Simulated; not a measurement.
**Redistribution: C2H6O2Si + CH9NSi2 → C2H8O2Si2 + CH7NSi**

Species: C2H6O2Si `C=C[SiH](O)O`, singlet; CH9NSi2 `CN[SiH2][SiH3]`, singlet; C2H8O2Si2 `C=C[Si](O)(O)[SiH3]`, singlet; CH7NSi `CN[SiH3]`, singlet. The partners trade H for SiH3; both sit on Si, so the bond types are kept.

Shapes, held fixed at every level: PBE0-D4/def2-TZVP. Flexible molecules stand in one conformer, not always the lowest. Programs: an electronic-structure code. Electronic energies: no zero-point or thermal term.

```json
{"level": "HF/def2-TZVPP", "kind": "Hartree–Fock", "ΔE (kJ/mol)": "+6.4", "less CCSD(T)/CBS estimate": "+1.0"}
{"level": "PBE-D4/def2-TZVPP", "kind": "GGA", "ΔE (kJ/mol)": "+4.3", "less CCSD(T)/CBS estimate": "-1.1"}
{"level": "r2SCAN-D4/def2-TZVPP", "kind": "meta-GGA", "ΔE (kJ/mol)": "+5.4", "less CCSD(T)/CBS estimate": "0.0"}
{"level": "B3LYP-D4/def2-TZVPP", "kind": "global hybrid", "ΔE (kJ/mol)": "+3.3", "less CCSD(T)/CBS estimate": "-2.1"}
{"level": "PBE0-D4/def2-TZVPP", "kind": "global hybrid", "ΔE (kJ/mol)": "+5.0", "less CCSD(T)/CBS estimate": "-0.4"}
{"level": "B2PLYP/def2-TZVPP", "kind": "double hybrid", "ΔE (kJ/mol)": "+4.9", "less CCSD(T)/CBS estimate": "-0.5"}
{"level": "CCSD/def2-TZVPP", "kind": "coupled cluster or CI", "ΔE (kJ/mol)": "+5.7", "less CCSD(T)/CBS estimate": "+0.3"}
{"level": "CCSD(T)/CBS estimate", "kind": "coupled cluster or CI", "ΔE (kJ/mol)": "+5.4", "less CCSD(T)/CBS estimate": "0.0"}
```

The highest level, CCSD(T)/CBS estimate, gives ΔE = +5.4 kJ/mol; the levels span +3.3 to +6.4. The column of differences is taken from that level and isn't an error. No measured value is set beside it here. The CBS estimate extrapolates MP2 from def2-TZVPP and def2-QZVPP and adds CCSD(T) − MP2 in the triple-zeta set, cores frozen.

Cost: 27 of the runs behind this (inputs of 10 to 14 atoms) needed 1.5 s to 2.8 min of wall time each (median 4.3 s), on 2 to 4 threads of AMD EPYC 7R13 or Arm Neoverse V2 (where recorded), plus one NVIDIA H100 GPU for 6 of the runs. Some hosts and some GPUs were shared, so the times are rough. The program was a development build.
